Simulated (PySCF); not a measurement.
**Telling isomers of C$_{5}$H$_{12}$Si apart by NMR**

- shieldings: GIAO PBE0/pcSseg-1
- GFN2-xTB geometry
- code: PySCF 2.14.0 with density-fitted response routines
- a single conformation, isolated molecule, non-relativistic, one averaged value for each set of equivalent atoms

Scale: ¹H and ¹³C against TMS (reference shieldings calculated alike). Where no couplings were computed, multiplicities follow the n + 1 count of equivalent neighbours, and m marks all less simple cases (inequivalent or close neighbours, rings, F or P nearby). Shifts are as computed. Against solution values, carbons near 30 ppm lie about +3 ppm off and those near 130 ppm about +5 ppm. Of 1211 compounds with measured shifts, 218 miss one by over three times the rms of a fit or turn the order of signals round; such compounds aren't used in these exercises.

(1) Tabulate the signals of `C[C@H]1C[C@H]([SiH3])C1`, `CCC1C[SiH2]C1`, `C[C@@H]1C[SiH2][C@@H]1C` and their relative energies.

(2) What is the quickest way to tell C[C@H]1C[C@H]([SiH3])C1 from CCC1C[SiH2]C1?

(3) What is the quickest way to tell CCC1C[SiH2]C1 from C[C@@H]1C[SiH2][C@@H]1C?

(4) What is the quickest way to tell C[C@H]1C[C@H]([SiH3])C1 from C[C@@H]1C[SiH2][C@@H]1C?

Answers

(1) 
```json
{"SMILES": "C[C@H]1C[C@H]([SiH3])C1", "carbon types": "2×CH 2×CH2 1×CH3", "δC": "32.2, 29.1, 25.2, 9.0", "δH": "3.85 (d, 3H), 2.49 (m, 1H), 1.94 (m, 2H), 1.93 (m, 2H), 1.73 (m, 1H), 1.11 (d, 3H)", "E rel. (kcal/mol)": "8.5"}
{"SMILES": "CCC1C[SiH2]C1", "carbon types": "1×CH 3×CH2 1×CH3", "δC": "39.9, 37.8, 17.3, 14.1", "δH": "4.69 (m, 1H), 4.69 (m, 1H), 2.18 (m, 1H), 1.61 (m, 2H), 1.42 (m, 2H), 1.05 (m, 2H), 0.95 (t, 3H)", "E rel. (kcal/mol)": "0.0"}
{"SMILES": "C[C@@H]1C[SiH2][C@@H]1C", "carbon types": "2×CH 1×CH2 2×CH3", "δC": "33.9, 25.2, 21.7, 16.5, 14.1", "δH": "4.67 (m, 1H), 4.31 (m, 1H), 2.60 (m, 1H), 1.78 (m, 1H), 1.54 (m, 1H), 1.20 (d, 3H), 1.12 (m, 1H), 1.09 (d, 3H)", "E rel. (kcal/mol)": "1.7"}
```

Energies are electronic energies at PBE0/pcSseg-1 on these geometries, without zero-point or thermal terms, each for the one conformer computed, which needn't be the lowest.

(2) Both give the same number of carbon signals, but DEPT or the intensities differ. The first has an sp3 CH bonded to Si at 9.0 ppm, the second an sp3 CH2 bonded to Si at 17.3 ppm. Their most deshielded carbons lie at 32.2 and 39.9 ppm. In the proton spectra the most deshielded non-exchanging signals are 3.85 (d, 3H) and 4.69 (m, 1H).

(3) Count the carbon signals: 4 against 5. The first has an sp3 CH2 at 39.9 ppm, the second an sp3 CH bonded to Si at 25.2 ppm. Their most deshielded carbons lie at 39.9 and 33.9 ppm.

(4) Count the carbon signals: 4 against 5. The first has an sp3 CH bonded to Si at 9.0 ppm, the second an sp3 CH2 bonded to Si at 16.5 ppm. Their most deshielded carbons lie at 32.2 and 33.9 ppm. In the proton spectra the most deshielded non-exchanging signals are 3.85 (d, 3H) and 4.67 (m, 1H).

Time and hardware: 3 timed runs behind this (PBE0/pcSseg-1 NMR shielding; inputs of 18 atoms) took 22 to 76 s of wall time each, on one thread of Intel Xeon at 2.5 GHz (where recorded). Some hosts were shared with other jobs, which can slow a run.
